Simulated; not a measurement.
Program: an electronic-structure code. Geometries: PBE0-D4/def2-TZVP. ΔE: electronic, gas phase. CCSD(T)/CBS adds triple-zeta CCSD(T) − MP2 to the extrapolated MP2 energy (def2 sets, frozen cores). This one scheme is used for every species. Functionals use def2-TZVPP. For Ga outer-core shells are correlated without core-valence functions, which leaves a few kJ/mol of doubt a bond. Scalar relativity is left out up to krypton. Each species was taken in one conformer, which may not be the lowest.

`O=[CH][GaH][F]` + `OCF` → `O=COCF` + `[F][GaH2]`  (substitution at a C–Ga bond)

```
             level  ΔE (kJ/mol)  difference from CCSD(T)/CBS
            PBE-D4        -52.8                         -3.3
           ωB97M-V        -56.4                         -6.9
            B2PLYP        -54.3                         -4.8
               PBE        -52.0                         -2.5
            r2SCAN        -62.0                        -12.5
     HF/def2-TZVPP        -64.3                        -14.8
CCSD(T)/def2-TZVPP        -53.1                         -3.6
SCS-MP2/def2-QZVPP        -51.8                         -2.3
      HF/CBS(def2)        -64.9                        -15.4
    CCSD/CBS(def2)        -48.5                          1.0
       CCSD(T)/CBS        -49.5                            0
```

Largest T1 diagnostic among the species: 0.016.

In def2-TZVPP, CCSD(T) changes the Hartree–Fock value by +11.2 kJ/mol (the triples alone add −1.0 kJ/mol) and MP2 changes it by +8.8 kJ/mol. From PBE to PBE0 (25 % exact exchange), in def2-TZVPP and without D4, ΔE moves by −4.4 kJ/mol.

CCSD(T)/CBS has its own doubt, a few kJ/mol and more with outer-core shells, so smaller differences from it don't rank the levels.

Wall times of runs on species here (4 to 8 atoms): PBE-D4/def2-TZVPP single point (4 runs), 0.85 to 2.5 s each; wB97M-V/def2-TZVPP single point (4 runs), 3.1 to 11 s each; MP2/def2-QZVPP single point (2 runs), 4.3 to 18 s each; PBE0-D4/def2-TZVP vibrational analysis (3 runs), 24 to 84 s each. They ran on 2 threads of AMD EPYC 7R13 or Arm Neoverse V1 (where recorded). Some hosts were shared, and the program was a development build.
